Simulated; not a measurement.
Species: Th17+. Configuration: [Xe] 4f14 5d5.

All-electron calculation, scalar-relativistic Kohn-Sham, BLYP, spin-polarised, spherical densities, finite nucleus; open shells are filled with parallel spins first (spin-orbit coupling, left out, can overturn this in heavy ions); Fermi nuclear charge, rms radius 5.7848 fm. Program: a radial shooting solver on a logarithmic mesh with Libxc functionals.

Energy parts (hartree):
part                       energy
total                 -26341.1135
kinetic                30684.4281
electron-nucleus      -65529.6047
Hartree                 8946.6650
exchange-correlation    -442.6019

Orbitals (lengths in bohr, moments of r in powers of bohr; <r^-3> diverges for s and p1/2):
| orbital | occ. | eigenvalue (hartree) | <r^-3> | <r^2> |
|---|---|---|---|---|
| 1s up | 1 | -4051.689 | - | 0.0002786 |
| 1s down | 1 | -4051.688 | - | 0.0002786 |
| 2s up | 1 | -761.3431 | - | 0.004173 |
| 2s down | 1 | -761.3002 | - | 0.004173 |
| 2p up | 3 | -639.6098 | 43300 | 0.003688 |
| 2p down | 3 | -639.5733 | 43300 | 0.003688 |
| 3s up | 1 | -199.7475 | - | 0.02671 |
| 3s down | 1 | -199.7291 | - | 0.02671 |
| 3p up | 3 | -165.7333 | 10420 | 0.02840 |
| 3p down | 3 | -165.7132 | 10420 | 0.02840 |
| 3d up | 5 | -135.1379 | 1181 | 0.02361 |
| 3d down | 5 | -135.1055 | 1181 | 0.02361 |
| 4s up | 1 | -58.97892 | - | 0.1237 |
| 4s down | 1 | -58.93849 | - | 0.1238 |
| 4p up | 3 | -47.82323 | 2719 | 0.1435 |
| 4p down | 3 | -47.78509 | 2718 | 0.1434 |
| 4d up | 5 | -36.23485 | 280.2 | 0.1567 |
| 4d down | 5 | -36.18975 | 280.3 | 0.1564 |
| 4f up | 7 | -23.83325 | 62.15 | 0.1574 |
| 4f down | 7 | -23.78339 | 62.31 | 0.1566 |
| 5s up | 1 | -21.65412 | - | 0.5150 |
| 5s down | 1 | -21.44748 | - | 0.5118 |
| 5p up | 3 | -18.06951 | 689.6 | 0.6287 |
| 5p down | 3 | -17.83493 | 697.4 | 0.6270 |
| 5d up | 5 | -14.08277 | 64.40 | 0.7948 |
| 5d down | 0 | -13.84078 | 64.52 | 0.7992 |

The highest occupied level is 5d up at -383.21 eV. Summed over all electrons, <r^2> = 14.13 bohr^2, which gives a Langevin (diamagnetic) susceptibility term of -11.2 x 10^-6 cm^3/mol.

Run time: the calculation behind this took 0.28 s of wall time on one thread (processor not recorded).
